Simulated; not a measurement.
Reactions of CH₉NO₂Si₂, SMILES `CO[SiH2]N[SiH2]O`.

Isolated molecules relaxed with PBE0-D4/def2-TZVP; ΔE leaves out vibrations. CCSD(T)/CBS is the MP2 limit (def2-TZVPP, def2-QZVPP) plus CCSD(T) − MP2 in def2-TZVPP, frozen cores. This one scheme is used for every species. Functionals use def2-TZVPP. For Ge outer-core shells are correlated without core-valence functions, which leaves a few kJ/mol of doubt a bond. Scalar relativity is left out up to krypton. Each species was taken in one conformer, which may not be the lowest.

| reaction | PBE-D4 (kcal/mol) | CCSD(T)/CBS(def2) (kcal/mol) |
| --- | --- | --- |
| `CO[SiH2]N[SiH2]O` + `F[Si](S)(Cl)Cl` → `O[SiH2]S[Si](F)(Cl)Cl` + `CO[SiH2]N` | -3.4 | -1.0 |
| `CO[SiH2]N[SiH2]O` + `[SH][GeH3]` → `O[SiH2][S][GeH3]` + `CO[SiH2]N` | -1.8 | 0.0 |
| `CO[SiH2]N[SiH2]O` + `O[Si](O)(O)S` → `O[SiH2]S[Si](O)(O)O` + `CO[SiH2]N` | -4.4 | -1.5 |
| `CO[SiH2]N[SiH2]O` + `CBC` → `CBC[SiH2]O` + `CO[SiH2]N` | 11.9 | 13.5 |

Largest T1 diagnostic: 0.012, for `O[SiH2]S[Si](O)(O)O`.

Wall-clock times of runs on species here: PBE0-D4/def2-TZVP vibrational analysis (4 runs), 33 s to 3.1 min each. They ran on 2 to 4 threads of virtual AMD Turin (where recorded). Some shared hosts; development build.
